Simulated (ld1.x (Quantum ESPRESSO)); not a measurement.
**Pseudopotential generation for Ta (Z = 73): PAW, PBE, fully relativistic.**

| Property | Result |
| --- | --- |
| Element | Ta |
| Generator | ld1.x (Quantum ESPRESSO) 7.5 |
| Type | PAW |
| Functional | PBE |
| Relativity | fully relativistic |
| Frozen core | [Kr] 4d10 4f14 5s2 |
| Valence charge | 11 |
| Reference configuration | 5p6 5d3 6s2 6p0 |
| Partial waves | 6s (bound): rcut 2.20, rcutus 3.10 bohr; 6s channel at 0.25 Ry: rcut 2.20, rcutus 3.10 bohr; 5p (bound): rcut 1.70, rcutus 2.00 bohr; 6p (bound, empty): rcut 1.70, rcutus 2.00 bohr; 5d (bound): rcut 2.65, rcutus 3.00 bohr; 5d channel at 1.7 Ry: rcut 2.65, rcutus 3.00 bohr |
| Local potential | all-electron potential smoothed inside 2.65 bohr (lloc = -1) |
| Core correction | Bessel-smoothed model core inside 1.40 bohr |
| Augmentation charge | BG, radius 1.55 bohr |

Open shells are filled in proportion to 2j + 1 (rel_dist='average').

All-electron outer shells of the reference configuration (PBE, scalar-relativistic, ld1.x):

| shell | level (eV) | outermost node (bohr) | outermost maximum (bohr) |
| --- | --- | --- | --- |
| 5s | -73.00 | 0.54 | 0.98 |
| 5p | -39.40 | 0.58 | 1.13 |
| 4f | -24.70 | – | 0.44 |
| 6s | -5.44 | 1.32 | 2.78 |
| 5d | -3.59 | 0.65 | 1.58 |
| 6p | -1.39 | 1.60 | 3.89 |

What the tests gave:

```json
{"Configuration tests": "test run stopped at test 4 of 7 (negative rho), 1 before it not solved; not counted: 5p6 5d3 6s0 6p0 (solver errors, printed error -713 eV)"}
```

The ghost test of this file was not conclusive.

Generation and tests took about 3.3 s on one core of a shared server CPU.
